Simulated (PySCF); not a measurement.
PySCF input file for CaCl2, SMILES [Cl][Ca][Cl], r2SCAN/def2-TZVPD. Coordinates come from a B3LYP-D3(BJ)/def2-TZVP optimisation. The isomer is the one that the SMILES or the coordinates give; other isomers of the formula were not compared.

```python
import numpy as np
from pyscf import gto, scf, dft, lo
from pyscf.data import radii
from pyscf.prop.polarizability import rks as pol

mol = gto.M(
    atom='''
    Ca    0.00000000    0.00000000    0.00000000
    Cl    0.00000000    0.00000000   -2.46963082
    Cl    0.00000000    0.00000000    2.46963082
    ''',
    basis='def2-TZVPD',
    charge=0,
    spin=0,
    symmetry=True,
    symmetry_subgroup='D2h',
    max_memory=1600,
    verbose=4,
)
mf = dft.RKS(mol, xc='r2scan').density_fit(auxbasis='def2-universal-jkfit')
mf.grids.level = 4
mf.conv_tol = 1e-10
mf.max_cycle = 100
mf.kernel()
mf.analyze()

# [left out here: the lines that compute and print the populations, bond orders and multipoles]
```

Log of the run:

```
[...]
HOMO-LUMO gap [eV] =                     5.034245373989046
Wave-function symmetry = Ag
occupancy for each irrep:     Ag  B1g  B2g  B3g   Au  B1u  B2u  B3u
                               8    0    2    2    0    7    4    4
**** MO energy ****
MO #1 (Ag #1), energy= -145.013208506374 occ= 2
MO #2 (Ag #2), energy= -101.132140636292 occ= 2
MO #3 (B1u #1), energy= -101.132136840927 occ= 2
MO #4 (Ag #3), energy= -15.3231882832914 occ= 2
MO #5 (B2u #1), energy= -12.4403885825696 occ= 2
MO #6 (B3u #1), energy= -12.4403885825696 occ= 2
MO #7 (B1u #2), energy= -12.4378020506449 occ= 2
MO #8 (Ag #4), energy= -9.30968467214893 occ= 2
MO #9 (B1u #3), energy= -9.3096813810316 occ= 2
MO #10 (B1u #4), energy= -7.04766446803592 occ= 2
MO #11 (Ag #5), energy= -7.04766296596608 occ= 2
MO #12 (B2g #1), energy= -7.0475749222461 occ= 2
MO #13 (B3g #1), energy= -7.0475749222461 occ= 2
MO #14 (B2u #2), energy= -7.04757281898375 occ= 2
MO #15 (B3u #2), energy= -7.04757281898376 occ= 2
MO #16 (Ag #6), energy= -1.77333338350522 occ= 2
MO #17 (B2u #3), energy= -1.06392564084954 occ= 2
MO #18 (B3u #3), energy= -1.06392564084954 occ= 2
MO #19 (B1u #5), energy= -1.0526520617584 occ= 2
MO #20 (Ag #7), energy= -0.719954590918267 occ= 2
MO #21 (B1u #6), energy= -0.711323516026713 occ= 2
MO #22 (Ag #8), energy= -0.302977878312667 occ= 2
MO #23 (B2g #2), energy= -0.273746756651724 occ= 2
MO #24 (B3g #2), energy= -0.273746756651722 occ= 2
MO #25 (B1u #7), energy= -0.272469533698157 occ= 2
MO #26 (B2u #4), energy= -0.268326286162777 occ= 2
MO #27 (B3u #4), energy= -0.268326286162781 occ= 2
MO #28 (Ag #9), energy= -0.0833211794663029 occ= 0
MO #29 (Ag #10), energy= -0.0473858626980288 occ= 0
MO #30 (B1g #1), energy= -0.0473858064263366 occ= 0
MO #31 (B2g #3), energy= -0.0233947049103786 occ= 0
MO #32 (B3g #3), energy= -0.0233947049103804 occ= 0
MO #33 (B2u #5), energy= -0.00347232489503746 occ= 0
MO #34 (B3u #5), energy= -0.00347232489503035 occ= 0
MO #35 (B1u #8), energy= 0.0297140954010615 occ= 0
MO #36 (Ag #11), energy= 0.0301125485147153 occ= 0
MO #37 (B2g #4), energy= 0.0808856312653603 occ= 0
MO #38 (B3g #4), energy= 0.0808856312653639 occ= 0
MO #39 (Ag #12), energy= 0.0892693886905589 occ= 0
MO #40 (B1u #9), energy= 0.0954663642967297 occ= 0
MO #41 (B2u #6), energy= 0.0984296596629441 occ= 0
MO #42 (B3u #6), energy= 0.0984296596629388 occ= 0
MO #43 (Ag #13), energy= 0.101795979580586 occ= 0
MO #44 (B2u #7), energy= 0.126318124810284 occ= 0
MO #45 (B3u #7), energy= 0.126318124810272 occ= 0
MO #46 (B1g #2), energy= 0.153887489411575 occ= 0
MO #47 (Ag #14), energy= 0.153887901362317 occ= 0
MO #48 (B1u #10), energy= 0.186746144503074 occ= 0
MO #49 (Ag #15), energy= 0.187731647931017 occ= 0
MO #50 (Au #1), energy= 0.19059234415139 occ= 0
MO #51 (B1u #11), energy= 0.190592773630202 occ= 0
MO #52 (B2g #5), energy= 0.233427004800257 occ= 0
MO #53 (B3g #5), energy= 0.233427004800257 occ= 0
MO #54 (B1g #3), energy= 0.259175635346148 occ= 0
MO #55 (Ag #16), energy= 0.259176889833338 occ= 0
MO #56 (B1u #12), energy= 0.275558747053026 occ= 0
MO #57 (B1u #13), energy= 0.279772631523407 occ= 0
MO #58 (B2u #8), energy= 0.291044330084301 occ= 0
MO #59 (B3u #8), energy= 0.291044330084299 occ= 0
MO #60 (Ag #17), energy= 0.306054092961318 occ= 0
MO #61 (B2g #6), energy= 0.318877257421363 occ= 0
MO #62 (B3g #6), energy= 0.318877257421361 occ= 0
MO #63 (Ag #18), energy= 0.343984025006069 occ= 0
MO #64 (B2u #9), energy= 0.525090471121063 occ= 0
MO #65 (B3u #9), energy= 0.525090471121052 occ= 0
MO #66 (B2g #7), energy= 0.600106905164278 occ= 0
MO #67 (B3g #7), energy= 0.600106905164274 occ= 0
MO #68 (Au #2), energy= 0.612698717879477 occ= 0
MO #69 (B1u #14), energy= 0.612701097549929 occ= 0
MO #70 (B1u #15), energy= 0.625001111042788 occ= 0
MO #71 (B1g #4), energy= 0.636922916726893 occ= 0
MO #72 (Ag #19), energy= 0.636925535638367 occ= 0
MO #73 (Ag #20), energy= 0.651835282331418 occ= 0
MO #74 (B2u #10), energy= 0.675169459943156 occ= 0
MO #75 (B3u #10), energy= 0.675169459943159 occ= 0
MO #76 (B2g #8), energy= 0.727191424996473 occ= 0
MO #77 (B3g #8), energy= 0.727191424996441 occ= 0
MO #78 (Ag #21), energy= 0.753971573655502 occ= 0
MO #79 (B1u #16), energy= 0.803370447475356 occ= 0
MO #80 (B2u #11), energy= 0.87486694443805 occ= 0
MO #81 (B3u #11), energy= 0.874866944438061 occ= 0
MO #82 (B1u #17), energy= 0.942820525135506 occ= 0
MO #83 (Ag #22), energy= 1.06091313722834 occ= 0
MO #84 (B1u #18), energy= 1.20304466277119 occ= 0
MO #85 (B1g #5), energy= 1.31563603693199 occ= 0
MO #86 (Ag #23), energy= 1.31563741245343 occ= 0
MO #87 (B2g #9), energy= 1.32670489993268 occ= 0
MO #88 (B3g #9), energy= 1.32670489993269 occ= 0
MO #89 (Ag #24), energy= 1.42575965947322 occ= 0
MO #90 (Ag #25), energy= 1.70939904870729 occ= 0
MO #91 (Au #3), energy= 1.95885037609782 occ= 0
MO #92 (B1u #19), energy= 1.95885492147792 occ= 0
MO #93 (B1g #6), energy= 1.97386723377978 occ= 0
MO #94 (Ag #26), energy= 1.97387131715892 occ= 0
MO #95 (B2u #12), energy= 1.99449714438911 occ= 0
MO #96 (B3u #12), energy= 1.99449714438912 occ= 0
MO #97 (B2g #10), energy= 2.02652262467672 occ= 0
MO #98 (B3g #10), energy= 2.02652262467672 occ= 0
MO #99 (B1u #20), energy= 2.0585429128854 occ= 0
MO #100 (Ag #27), energy= 2.07500114587086 occ= 0
MO #101 (Au #4), energy= 2.12702719219613 occ= 0
MO #102 (B1u #21), energy= 2.12703570657318 occ= 0
MO #103 (B1g #7), energy= 2.1346872210722 occ= 0
MO #104 (Ag #28), energy= 2.13469623151917 occ= 0
MO #105 (B2u #13), energy= 2.1381798484788 occ= 0
MO #106 (B3u #13), energy= 2.1381798484788 occ= 0
MO #107 (B2g #11), energy= 2.13817985014752 occ= 0
MO #108 (B3g #11), energy= 2.13817985014752 occ= 0
MO #109 (B2u #14), energy= 2.14119104828123 occ= 0
MO #110 (B3u #14), energy= 2.14119104828123 occ= 0
MO #111 (B2g #12), energy= 2.20472344007365 occ= 0
MO #112 (B3g #12), energy= 2.20472344007364 occ= 0
MO #113 (B1u #22), energy= 2.32925468903582 occ= 0
MO #114 (B2u #15), energy= 2.39723579667277 occ= 0
MO #115 (B3u #15), energy= 2.39723579667275 occ= 0
MO #116 (B2g #13), energy= 2.50468467748061 occ= 0
MO #117 (B3g #13), energy= 2.50468467748063 occ= 0
MO #118 (Ag #29), energy= 2.55511665196385 occ= 0
MO #119 (B1u #23), energy= 2.68511653141334 occ= 0
MO #120 (Ag #30), energy= 2.69642085604658 occ= 0
MO #121 (B2u #16), energy= 10.8520765618016 occ= 0
MO #122 (B3u #16), energy= 10.8520765618016 occ= 0
MO #123 (B2g #14), energy= 10.9235871713233 occ= 0
MO #124 (B3g #14), energy= 10.9235871713233 occ= 0
MO #125 (Ag #31), energy= 11.014872463508 occ= 0
MO #126 (B1u #24), energy= 11.0722299631448 occ= 0
MO #127 (B1u #25), energy= 24.9282107056746 occ= 0
MO #128 (Ag #32), energy= 25.2117341425501 occ= 0
 ** Mulliken pop on meta-lowdin orthogonal AOs  **
 ** Mulliken pop  **
pop of  0 Ca 1s           2.00000
pop of  0 Ca 2s           1.99986
pop of  0 Ca 3s           1.99951
pop of  0 Ca 4s           0.16019
pop of  0 Ca 5s           0.00139
pop of  0 Ca 6s           0.00060
pop of  0 Ca 2px          1.99997
pop of  0 Ca 2py          1.99997
pop of  0 Ca 2pz          1.99997
pop of  0 Ca 3px          1.99987
pop of  0 Ca 3py          1.99987
pop of  0 Ca 3pz          1.99966
pop of  0 Ca 4px          0.00515
pop of  0 Ca 4py          0.00515
pop of  0 Ca 4pz          0.00255
pop of  0 Ca 5px          0.00098
pop of  0 Ca 5py          0.00098
pop of  0 Ca 5pz          0.00249
pop of  0 Ca 6px          0.00044
pop of  0 Ca 6py          0.00044
pop of  0 Ca 6pz          0.00006
pop of  0 Ca 3dxy         0.00000
pop of  0 Ca 3dyz         0.03462
pop of  0 Ca 3dz^2        0.06354
pop of  0 Ca 3dxz         0.03462
pop of  0 Ca 3dx2-y2      0.00000
pop of  0 Ca 4dxy         0.00000
pop of  0 Ca 4dyz         0.01063
pop of  0 Ca 4dz^2        0.00238
pop of  0 Ca 4dxz         0.01063
pop of  0 Ca 4dx2-y2      0.00000
pop of  0 Ca 5dxy         0.00000
pop of  0 Ca 5dyz         0.00097
pop of  0 Ca 5dz^2        0.00328
pop of  0 Ca 5dxz         0.00097
pop of  0 Ca 5dx2-y2      0.00000
pop of  1 Cl 1s           1.99999
pop of  1 Cl 2s           1.99979
pop of  1 Cl 3s           1.95483
pop of  1 Cl 4s           0.00246
pop of  1 Cl 5s           0.00048
pop of  1 Cl 6s           0.00040
pop of  1 Cl 2px          1.99994
pop of  1 Cl 2py          1.99994
pop of  1 Cl 2pz          1.99994
pop of  1 Cl 3px          1.95865
pop of  1 Cl 3py          1.95865
pop of  1 Cl 3pz          1.91322
pop of  1 Cl 4px          0.00565
pop of  1 Cl 4py          0.00565
pop of  1 Cl 4pz          0.00154
pop of  1 Cl 5px          0.00008
pop of  1 Cl 5py          0.00008
pop of  1 Cl 5pz          0.00149
pop of  1 Cl 6px          0.00034
pop of  1 Cl 6py          0.00034
pop of  1 Cl 6pz          0.00059
pop of  1 Cl 7px          0.00011
pop of  1 Cl 7py          0.00011
pop of  1 Cl 7pz          0.00011
pop of  1 Cl 3dxy         0.00000
pop of  1 Cl 3dyz         0.00479
pop of  1 Cl 3dz^2        0.00593
pop of  1 Cl 3dxz         0.00479
pop of  1 Cl 3dx2-y2      0.00000
pop of  1 Cl 4dxy         0.00000
pop of  1 Cl 4dyz         0.00302
pop of  1 Cl 4dz^2        0.00106
pop of  1 Cl 4dxz         0.00302
pop of  1 Cl 4dx2-y2      0.00000
pop of  1 Cl 5dxy         0.00000
pop of  1 Cl 5dyz         0.00096
pop of  1 Cl 5dz^2        0.00019
pop of  1 Cl 5dxz         0.00096
pop of  1 Cl 5dx2-y2      0.00000
pop of  1 Cl 4f-3         0.00000
pop of  1 Cl 4f-2         0.00000
pop of  1 Cl 4f-1         0.00014
pop of  1 Cl 4f+0         0.00024
pop of  1 Cl 4f+1         0.00014
pop of  1 Cl 4f+2         0.00000
pop of  1 Cl 4f+3         0.00000
pop of  2 Cl 1s           1.99999
pop of  2 Cl 2s           1.99979
pop of  2 Cl 3s           1.95483
pop of  2 Cl 4s           0.00246
pop of  2 Cl 5s           0.00048
pop of  2 Cl 6s           0.00040
pop of  2 Cl 2px          1.99994
pop of  2 Cl 2py          1.99994
pop of  2 Cl 2pz          1.99994
pop of  2 Cl 3px          1.95865
pop of  2 Cl 3py          1.95865
pop of  2 Cl 3pz          1.91322
pop of  2 Cl 4px          0.00565
pop of  2 Cl 4py          0.00565
pop of  2 Cl 4pz          0.00154
pop of  2 Cl 5px          0.00008
pop of  2 Cl 5py          0.00008
pop of  2 Cl 5pz          0.00149
pop of  2 Cl 6px          0.00034
pop of  2 Cl 6py          0.00034
pop of  2 Cl 6pz          0.00059
pop of  2 Cl 7px          0.00011
pop of  2 Cl 7py          0.00011
pop of  2 Cl 7pz          0.00011
pop of  2 Cl 3dxy         0.00000
pop of  2 Cl 3dyz         0.00479
pop of  2 Cl 3dz^2        0.00593
pop of  2 Cl 3dxz         0.00479
pop of  2 Cl 3dx2-y2      0.00000
pop of  2 Cl 4dxy         0.00000
pop of  2 Cl 4dyz         0.00302
pop of  2 Cl 4dz^2        0.00106
pop of  2 Cl 4dxz         0.00302
pop of  2 Cl 4dx2-y2      0.00000
pop of  2 Cl 5dxy         0.00000
pop of  2 Cl 5dyz         0.00096
pop of  2 Cl 5dz^2        0.00019
pop of  2 Cl 5dxz         0.00096
pop of  2 Cl 5dx2-y2      0.00000
pop of  2 Cl 4f-3         0.00000
pop of  2 Cl 4f-2         0.00000
pop of  2 Cl 4f-1         0.00014
pop of  2 Cl 4f+0         0.00024
pop of  2 Cl 4f+1         0.00014
pop of  2 Cl 4f+2         0.00000
pop of  2 Cl 4f+3         0.00000
 [note: PySCF takes these on meta-Lowdin orbitals]
 ** Mulliken atomic charges  **
charge of    0Ca =      1.65923
charge of    1Cl =     -0.82961
charge of    2Cl =     -0.82961
Dipole moment(X, Y, Z, Debye):  0.00000,  0.00000, -0.00000
Mulliken charges [ 1.4524 -0.7262 -0.7262] spin [0. 0. 0.]
lowdin charges [ 0.8733 -0.4367 -0.4367] spin [0. 0. 0.]
meta_lowdin charges [ 1.6592 -0.8296 -0.8296] spin [0. 0. 0.]
IAO charges [ 1.8316 -0.9158 -0.9158] spin [0. 0. 0.]
bond order Ca1-Cl2: Mayer 0.475, Wiberg (Lowdin) 1.373
bond order Ca1-Cl3: Mayer 0.475, Wiberg (Lowdin) 1.373
dipole / D [ 0.  0. -0.] traceless quadrupole (Buckingham) / D A [[ 15.2532   0.       0.    ]
 [  0.      15.2532   0.    ]
 [  0.       0.     -30.5063]]
ESP charges [ 1.0659 -0.533  -0.533 ]
Isotropic polarizability 58.2252528595
Polarizability anisotropy 27.8615370092
```

The run converged.
